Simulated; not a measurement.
## A correction line for B2PLYP/def2-TZVPP: vertical ionisation energy

The vertical ionisation energy (cation less neutral) in eV of 6 molecular compounds of Zr: x at B2PLYP/def2-TZVPP, y at CCSD(T)/def2-TZVPP. Shapes, held fixed at every level: PBE0-D4/def2-TZVP. Flexible molecules stand in one conformer, not always the lowest. Programs: an electronic-structure code.

```
                                    molecule  x (eV)  y (eV)
  CH6O3SZr (SMILES C[O][Zr]([OH])([OH])[SH])    8.94    8.99
CH5ClFNOZr (SMILES C[NH][Zr]([OH])([F])[Cl])    9.22    9.30
                                    Zr(CH3)4    9.35       ?
  CH3ClF2SZr (SMILES C[S][Zr]([F])([F])[Cl])    9.71    9.76
                                   Zr(SH)3Cl    9.81   10.04
                              Zr(NH2)(OH)Cl2    9.98   10.04
```

Task: Fit y = c + s·x to the known rows and predict y for Zr(CH3)4.

Result: 
1. Means of the 5 rows: x = 9.5320, y = 9.626.
2. Σ(Δx)² = 0.75748, Σ(Δx·Δy) = 0.80264, so the slope is 0.80264/0.75748 = 1.0596.
3. Intercept: 9.626 − (1.0596) × 9.5320 = -0.474. The largest residual of the fit is 0.12.
4. Zr(CH3)4: -0.474 + 1.0596 × 9.35 = 9.43 eV.

CCSD(T)/def2-TZVPP gives 9.43 eV, so the prediction is off by 0.00 eV: they agree to the digits shown. Uncorrected, B2PLYP/def2-TZVPP misses Zr(CH3)4 by -0.08 eV, and the other rows by 0.09 on average. The line removes about 100 % of this miss, partly by chance. Left out in turn, the other rows are missed by 0.08 eV on average, hardly better than no correction. Cations run unrestricted. For atoms past krypton def2 sets carry core potentials with scalar relativity. Outer-core shells of Zr are correlated, in sets that cover them unevenly.

Time and hardware: 12 timed runs behind this (inputs of 8 to 17 atoms) took 3 to 21 s of wall time each (median 9 s), on 2 threads of AMD EPYC 7R13 (where recorded), plus one NVIDIA H100 GPU for 9 of the runs. Launch command of the longest: `dft run in.yaml --threads 2 --pin off --events-out ev --progress --plain --max-ram 32768MiB --backend cpu`. Some hosts and some GPUs were shared with other jobs. The program was a development build.
